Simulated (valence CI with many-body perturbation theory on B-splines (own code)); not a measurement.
## Rf⁷¹⁺: input, log and results

Calculated by configuration interaction combined with many-body perturbation theory (CI+MBPT): five valence electrons over a frozen Dirac-Fock core [Ar] 3d10, radial functions for each j: 9 s, 9 p, 8 d, 6 f, 3 g, 1 h, with the one-electron correlation potential Σ1 (screened to all orders), the two-electron term Σ2, the three-electron term Σ3, Breit, model QED; selected single and double excitations, second order for the rest (own B-spline code, finite nucleus).

Command, and the settings that its task file holds:

```sh
python run_cv.py task.json out
```

```
atom Rf  Z=104  mass_number=267  rms_radius_fm=5.9532
core [Ar] 3d10
valence 4s2 4p3
avg = 1
basis = M
breit = 1
cap = 40000
capref = 1200
cscale = 1
de = 0.0
dress = 0
eps = 2e-08
h = 0.27
hh = 1
l2 = 3
lcore = 6
maxit = 60
n2 = 5
natural = 1
nlev = 45
nno = [5, 5, 5, 4, 2, 1]
nroot = 26
nsp = [4, 4, 3, 2, 1, 0]
pt2 = 1
qed = 1
rpa = 1
s1 = 1
s2 = 1
s3 = 1
screen = 1
tol = 2e-05
```

It took 4.1 min on 1 thread of Arm Neoverse V1, with other jobs on the host.

Log. The first blocks belong to the next ion, which gives the ionisation energy. Fields: 2J, parity (1 odd), roots, reference size, generating configurations, candidates as configurations/state functions, variational space P, stored matrix elements, Davidson steps; e2 is the range of second-order energies in hartree. The first line gives the box (bohr), its intervals, the orbitals and the steps of their self-consistent field. Window is the range of levels sought, series limit the energy at which the first omitted orbital would enter, core excitation an estimate of the first excitation out of the core, left out the lowest levels not solved, and shifts from estimates the range by which levels moved from their first estimate, all in cm⁻¹.

```
rmax 2.1 intervals 55 orbitals 63 references ['4s2 4p3', '4s2 4p2 4d', '4s 4p4', '4s2 4p2 4f', '4s2 4p 4d2'] scf 3 t 1.4
2J=0 par=0 roots 2 ref 22 generators 5 cand 7449/11757 P 1861/2634 nnz 9.4e+05 it 5
2J=0 par=0 roots 2 ref 22 generators 8 cand 7919/13481 P 2429/3548 nnz 1.4e+06 it 4
   second order: generators 11 cand 12898/24569 e2 -0.00003 -0.00001
reference levels 591, estimated 203, window 10178777 1/cm; series limit 26969055, core excitation 28605670
2J=3 par=1 roots 13 ref 38 generators 16 cand 33407/330159 P 1979/7997 nnz 5.4e+06 it 7
2J=3 par=1 roots 13 ref 38 generators 39 cand 50609/703000 P 7357/39978 nnz 8e+07 it 8
   second order: generators 56 cand 55373/832748 e2 -0.00298 -0.00036
2J=3 par=0 roots 8 ref 91 generators 12 cand 29986/289725 P 1901/7999 nnz 5.6e+06 it 7
2J=3 par=0 roots 8 ref 91 generators 27 cand 40565/473172 P 7053/39999 nnz 9.6e+07 it 10
   second order: generators 38 cand 44766/605356 e2 -0.00069 -0.00019
2J=5 par=0 roots 7 ref 103 generators 10 cand 24456/253840 P 1796/7996 nnz 5.7e+06 it 7
2J=5 par=0 roots 7 ref 103 generators 30 cand 46324/693532 P 6461/39998 nnz 1e+08 it 8
   second order: generators 37 cand 44164/740782 e2 -0.00078 -0.00036
2J=5 par=1 roots 12 ref 39 generators 13 cand 32165/376243 P 1745/7993 nnz 5.9e+06 it 8
2J=5 par=1 roots 12 ref 39 generators 34 cand 50603/905007 P 6379/39998 nnz 8.7e+07 it 8
   second order: generators 52 cand 53285/1001358 e2 -0.00367 -0.00105
2J=1 par=1 roots 8 ref 23 generators 12 cand 29690/179635 P 2532/7998 nnz 4.6e+06 it 5
2J=1 par=1 roots 8 ref 23 generators 34 cand 48555/389693 P 9605/39995 nnz 7.4e+07 it 6
   second order: generators 47 cand 47862/416196 e2 -0.00055 -0.00015
2J=7 par=1 roots 9 ref 31 generators 9 cand 28174/325185 P 1675/7996 nnz 5.9e+06 it 5
2J=7 par=1 roots 9 ref 31 generators 27 cand 45914/868925 P 6005/39997 nnz 9.2e+07 it 7
   second order: generators 46 cand 55410/1134119 e2 -0.00277 -0.00088
2J=1 par=0 roots 5 ref 54 generators 9 cand 25296/144992 P 2583/7997 nnz 4.8e+06 it 5
2J=1 par=0 roots 5 ref 54 generators 22 cand 36289/245052 P 8955/36378 nnz 7.5e+07 it 5
   second order: generators 34 cand 38158/298551 e2 -0.00014 -0.00005
2J=7 par=0 roots 4 ref 88 generators 10 cand 30771/404308 P 1581/7998 nnz 6.2e+06 it 5
2J=7 par=0 roots 4 ref 88 generators 17 cand 39968/647934 P 5587/39989 nnz 1.1e+08 it 6
   second order: generators 32 cand 44388/824386 e2 -0.00174 -0.00052
2J=9 par=0 roots 2 ref 62 generators 7 cand 25910/342327 P 1809/7989 nnz 5.9e+06 it 5
2J=9 par=0 roots 2 ref 62 generators 14 cand 33226/475617 P 6028/39967 nnz 1.1e+08 it 5
   second order: generators 29 cand 43736/823055 e2 -0.00081 -0.00033
2J=9 par=1 roots 4 ref 16 generators 7 cand 24245/280538 P 1749/7997 nnz 6e+06 it 5
2J=9 par=1 roots 4 ref 16 generators 18 cand 39804/686815 P 5634/39983 nnz 1e+08 it 8
   second order: generators 33 cand 49202/963737 e2 -0.00118 -0.00091
2J=11 par=1 roots 1 ref 5 generators 1 cand 4916/55162 P 1589/7959 nnz 7.8e+06 it 5
2J=11 par=1 roots 1 ref 5 generators 8 cand 22422/355172 P 3536/25060 nnz 7.8e+07 it 5
   second order: generators 16 cand 32246/589005 e2 -0.00018 -0.00018
left out: unestimated 12710123, estimated 10763864, shifts from estimates -68 to 114
operators 2.4
```

The Davidson iterations converged.

No measured spectrum was set against this ion. As an estimate, large intervals hold to a few tenths of a per cent, small ones and those within an open d or f shell to about a per cent. Among the levels kept, up to 550 cm⁻¹ of a level comes from second order outside the variational space, and about a tenth of that is noise between levels of different J, which matters for small intervals.

```
Valence energy                            : -1129.918 hartree
Ionisation energy                         : 5393.2 eV (NIST: 5390 ± 60 eV (theoretical))
Reference configurations for the orbitals : 4s2 4p3, 4s2 4p2 4d, 4s 4p4, 4s2 4p2 4f, 4s2 4p 4d2
Radial orbitals                           : 63
Box radius                                : 2.074 bohr
Largest variational space                 : 39999
Lowest levels                             : (4s^2 4p1/2^2 4p3/2) J=3/2 0.00, (4s^2 4p1/2^2 4d3/2) J=3/2 266.58, (4s^2 4p1/2^2 4d5/2) J=5/2 396.78, (4s^2 4p1/2 4p3/2^2) J=3/2 604.10, (4s^2 4p1/2 4p3/2^2) J=5/2 612.03, (4s^2 4p1/2 4p3/2^2) J=1/2 623.60, (4s^2 4p1/2^2 4f5/2) J=5/2 684.36, (4s^2 4p1/2^2 4f7/2) J=7/2 725.11, (4s 4p1/2^2 4p3/2^2) J=5/2 792.28, (4s 4p1/2^2 4p3/2^2) J=1/2 817.19, (4s 4p1/2^2 4p3/2^2) J=3/2 818.89, (4s^2 4p1/2 4p3/2 4d3/2) J=5/2 [a] 868.53, (4s^2 4p1/2 4p3/2 4d3/2) J=3/2 [a] 870.20, (4s^2 4p1/2 4p3/2 4d3/2) J=1/2 [a] 870.21 eV
```

Levels are named by their leading jj configuration (3d3/2^4 stands for four electrons in 3d with j = 3/2), which in mixed levels can hold well under half, so a name can repeat and another be missing. Letters in brackets count levels of one name in rising energy.
